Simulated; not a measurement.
Isoelectronic series with 19 electrons, all held in the configuration [Ar] 3d1, which need not be the ground one along the series. Calculated with a radial shooting solver on a logarithmic mesh with Libxc functionals: scalar-relativistic Kohn-Sham, PBE, spin-unpolarised, spherical densities, point nucleus. Total energies (hartree) and orbital eigenvalues (hartree):

| ion | E (hartree) | 3d | 3p | 3s |
|---|---|---|---|---|
| Er49+ | -10862.9790 | -154.4514 | -166.9831 | -179.1536 |
| Ta54+ | -12735.3066 | -185.6115 | -200.4024 | -215.8616 |
| Pt59+ | -14789.8953 | -219.6737 | -237.1148 | -256.7648 |
| Bi64+ | -17039.2392 | -256.6618 | -277.2123 | -302.2038 |
| Ra69+ | -19498.6078 | -296.6018 | -320.7961 | -352.6006 |
| Np74+ | -22186.9796 | -339.5215 | -367.9778 | -408.4870 |
| Cf79+ | -25128.4599 | -385.4505 | -418.8797 | -470.5468 |
| Lr84+ | -28354.5370 | -434.4196 | -473.6352 | -539.6826 |

Timing: 8 timed runs behind this took 0.1 to 0.11 s of wall time each (median 0.1 s), on one thread (processor not recorded).
